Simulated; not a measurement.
Values are calculated unless marked as measured or tabulated.
Polarisability of the rutherfordium ion Rf+, [Rn] 5f14 6d1 7s2, at imaginary frequency. Level of theory: scalar-relativistic Kohn-Sham, LDA (Slater exchange, Perdew-Wang correlation), spin-polarised, spherical densities, finite nucleus; open shells are filled with parallel spins first (spin-orbit coupling, left out, can overturn this in heavy ions); Fermi nuclear charge, rms radius 5.95 fm (estimated from 0.836 A^(1/3) + 0.57 fm) (a radial shooting solver on a logarithmic mesh with Libxc functionals). Response by self-consistent Sternheimer equations with the Hartree and adiabatic LDA kernel, the relativistic mass of each level held fixed and spin-orbit coupling left out.

| w (hartree) | alpha1(iw) (bohr^3) |
|---|---|
| 0.00266 | 43.95 |
| 0.0143 | 43.81 |
| 0.0360 | 43.04 |
| 0.0697 | 40.86 |
| 0.118 | 36.56 |
| 0.186 | 30.19 |
| 0.280 | 22.85 |
| 0.413 | 16.07 |
| 0.605 | 10.81 |
| 0.892 | 7.093 |
| 1.35 | 4.515 |
| 2.12 | 2.688 |
| 3.59 | 1.397 |
| 6.94 | 0.5541 |
| 17.5 | 0.1254 |

Static values: alpha1 = 43.95 bohr^3 (6.513 angstrom^3; uncoupled 79.20). C6 = 459.1, triple-dipole C9 = 13720 atomic units. One-pole (London) frequency 4 C6 / (3 alpha1^2) = 0.317 hartree, against 0.365 for minus the highest occupied eigenvalue.

The calculation behind this took 2.2 s of wall time on one thread (processor not recorded).
